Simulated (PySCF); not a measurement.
**Ions at one geometry of [Th(H2O)7]4+**

PySCF 2.14.0, RKS r2SCAN, Th Stuttgart RSC 1997 with ECP60, O def2-SVP, H def2-SVP; non-relativistic Hamiltonian with scalar-relativistic core potentials where named; density fitting; no spin-orbit coupling; singlets restricted, open shells unrestricted. The geometry is relaxed for charge +4, singlet, vacuum:

```xyz
22

Th   -0.0006    0.0000    0.0000
O    -0.0027    0.0000    2.4475
H     0.7650    0.0000    3.0707
H    -0.7722    0.0000    3.0685
O    -0.0027    0.0000   -2.4475
H     0.7650    0.0000   -3.0707
H    -0.7722    0.0000   -3.0685
O     2.4937    0.0000    0.0000
H     3.1130    0.0000    0.7654
H     3.1130    0.0000   -0.7654
O     0.7663    2.3569    0.0000
H     0.9430    2.9442    0.7702
H     0.9430    2.9442   -0.7702
O    -2.0108    1.4674    0.0000
H    -2.4956    1.8491    0.7673
H    -2.4956    1.8491   -0.7673
O    -2.0108   -1.4674    0.0000
H    -2.4956   -1.8491    0.7673
H    -2.4956   -1.8491   -0.7673
O     0.7663   -2.3569    0.0000
H     0.9430   -2.9442    0.7702
H     0.9430   -2.9442   -0.7702
```

Energies count from the relaxed state; an electron taken off or put on is at rest in vacuum. Charges and spins are Mulliken's.

```
                     state  energy (eV)  spin squared  charge on Th1 (e)  spin on Th1 (e)  dipole about the centre of mass (D)
charge +4, singlet, vacuum         0.00          0.00               1.44             0.00                                 0.01
charge +5, doublet, vacuum        26.78          0.76               1.52            -0.09                                 0.02
```

Question: What does the state charge +3, doublet, vacuum give?

Answer: energy (eV) -16.49, spin squared 0.75, charge on Th1 (e) 0.83, spin on Th1 (e) 1.04, dipole about the centre of mass (D) 0.04.

With an electron taken off (doublet) the charges change, summed by element, by Th +0.08 e, O +0.47 e, H +0.45 e. The vertical ionisation energy is 26.78 eV, against −ε(HOMO) = 24.22 eV of the relaxed state. The level lies 2.6 eV too high, as is usual for semilocal functionals and global hybrids, which keep a self-interaction error.

With an electron put on (doublet) the charges change, summed by element, by Th -0.61 e, O +0.11 e, H -0.50 e. The vertical electron affinity is 16.49 eV, against −ε(LUMO) = 19.95 eV of the relaxed state.

Open shells may have lower solutions than those found.

No frequency check is given that shows the relaxed geometry to be a minimum. No other spin state of this charge was computed.

Cost: 4 timed runs behind this (inputs of 22 atoms) needed 33 s to 2 min of wall time each, on 4 threads of Arm Neoverse V2. The hosts were shared, so the times are rough.
